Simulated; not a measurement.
Reactions of `C[Se][Ti]([F])([F])[Se]C`.

Gas-phase electronic energies from the program, PBE0-D4/def2-TZVP geometries. CCSD(T)/CBS adds triple-zeta CCSD(T) − MP2 to the extrapolated MP2 energy (def2 sets, frozen cores). This one scheme is used for every species. DFT in def2-TZVPP. Elements past krypton have def2 core potentials. For In, Se, Sn, Ti outer-core shells are correlated without core-valence functions, which leaves a few kJ/mol of doubt a bond. Scalar relativity is left out up to krypton. Each species was taken in one conformer, which may not be the lowest.

| reaction | CCSD(T)/CBS(def2) (eV) |
| --- | --- |
| `C[Se][Ti]([F])([F])[Se]C` + `[OH][SnH2][Cl]` → `C[Se][SnH2][Cl]` + `C[Se][Ti]([OH])([F])[F]` | -0.78 |
| `C[Se][Ti]([F])([F])[Se]C` + `BO` → `B[Se]C` + `C[Se][Ti]([OH])([F])[F]` | ? |
| `C[Se][Ti]([F])([F])[Se]C` + `[OH][InH2]` → `C[Se][InH2]` + `C[Se][Ti]([OH])([F])[F]` | -0.94 |
| `C[Se][Ti]([F])([F])[Se]C` + `CC(=O)O` → `C[Se]C(C)=O` + `C[Se][Ti]([OH])([F])[F]` | 0.14 |

Problem. Fill in the missing values. (An estimate is asked.)

Solution. The program gave: `C[Se][Ti]([F])([F])[Se]C` + `BO` → `B[Se]C` + `C[Se][Ti]([OH])([F])[F]`: +0.26 eV.

Largest T1 diagnostic: 0.022, for `C[Se][Ti]([OH])([F])[F]`.

Wall-clock times of runs on species here: PBE0-D4/def2-TZVP vibrational analysis (8 runs), 13 s to 7.5 min each. They ran on 2 to 4 threads of various AMD EPYC and Arm Neoverse processors (where recorded), plus one NVIDIA H100 GPU for one of the runs. Some shared hosts and GPUs; development build.
